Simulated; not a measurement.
The numbers below are computed, except where a source is named.
Valence configurations of Sg2+ (all share [Rn]). Level of theory: Dirac Kohn-Sham, LDA (Slater exchange, Perdew-Wang correlation), spin-unpolarised, spherical densities, point nucleus; open shells fill j = l - 1/2 first (a radial shooting solver on a logarithmic mesh with Libxc functionals). Energies are relative to 5f14 6d3 7s1; eigenvalues in eV.

| valence | E (eV) | e(5f5/2) | e(5f7/2) | e(6d3/2) | e(7p1/2) | e(7s1/2) |
|---|---|---|---|---|---|---|
| 5f14 6d3 7s1 | 0.000 | -48.739 | -45.031 | -21.085 | - | -21.906 |
| 5f13 6d4 7s1 | 25.981 | -54.352 | -50.521 | -22.489 | - | -22.546 |
| 5f12 6d3 7s1 7p2 | 73.127 | -66.853 | -62.884 | -28.584 | -18.879 | -26.141 |
| 5f14 6d2 7s2 | -0.568 | -50.918 | -47.204 | -22.480 | - | -22.787 |
| 5f13 6d3 7s2 | 26.201 | -56.615 | -52.778 | -23.948 | - | -23.442 |
| 5f13 6d3 7s1 7p1 | 32.895 | -57.682 | -53.844 | -24.796 | -17.337 | -24.073 |
| 5f14 6d2.5 7s1.5 | -0.348 | -49.815 | -46.104 | -21.775 | - | -22.345 |
| 5f14 6d1.5 7s1.5 7p1 | 5.922 | -53.130 | -49.410 | -24.042 | -17.238 | -23.856 |
| 5f14 6d4 | 1.057 | -46.670 | -42.966 | -19.747 | - | - |
| 5f14 6d3 7p1 | 6.261 | -49.830 | -46.120 | -21.943 | -16.266 | - |

NIST lists [Rn] 5f14 6d3 7s1 as the ground configuration; this level of theory puts 5f14 6d2 7s2 lower, by 0.568 eV. The energies are those of spherical spin-averaged densities, not of single terms.

Time and hardware: 10 timed runs behind this needed 0.3 to 0.33 s of wall time each (median 0.32 s), on one thread (processor not recorded).
